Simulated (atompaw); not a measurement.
# Ho: variants of one PAW (atompaw) potential

Base potential:

holmium (Ho), PAW, made with atompaw 4.2.0.5 (PBEsol, scalar-relativistic). Core [Kr] 4d10, reference 4f11 5s2 5p6 5d0 6s1.75 6p0.25. Waves: 5s (bound): rc 2.20 bohr; 6s (bound): rc 2.85 bohr; 5p (bound): rc 1.90 bohr; 6p (bound): rc 0.70 bohr; 5d (bound, empty): rc 2.85 bohr; 5d channel at 0.5 Ry: rc 2.85 bohr; 4f (bound): rc 1.40 bohr; 4f channel at 1.2 Ry: rc 1.40 bohr. Local part: bessel scheme, radius 2.70 bohr. Core correction: smooth core density matched at 2.65 bohr. Augmentation charge: sinc compensation charge, radius 2.30 bohr; PAW radius 2.85 bohr; waves and projectors: modrrkj vanderbiltortho.

Cutoffs, loose and tight: the cutoffs (Ry, on a coarse ladder) from which the occupation-weighted sum of valence levels, in a spherical-Bessel basis at the reference potential, stays within 10 and 1 mRy of its value at 400 Ry. They see the waves, projectors and local potential, not the compensation charge or the core. A dash means not determined.

```tsv
change	outcome	cutoff, loose	cutoff, tight	bound ghosts
base	generated	100 Ry	160 Ry	none
local potential troulliermartins scheme with l = 4 at 1 Ry, radius 2.70 bohr	failed: atompaw: The overlap operator has at least one negative eigenvalue!	–	–	–
reference 4f11 5s2 5p6 5d0 6s1.5 6p0	generated	90 Ry	160 Ry	none
augmentation sinc compensation charge, radius 2.30 bohr; PAW radius 2.85 bohr; waves and projectors: custom rrkj vanderbiltortho	failed: atompaw: The overlap operator has at least one negative eigenvalue!	–	–	–
local potential bessel scheme, radius 2.84 bohr	generated	100 Ry	160 Ry	none
core correction smooth core density matched at 1.48 bohr	generated	100 Ry	160 Ry	none
```

Time and hardware: 6 timed runs behind this (2 unconverged or failed) lasted 68 s to 2.5 min of wall time each (median 2.4 min), on one thread (processor not recorded).
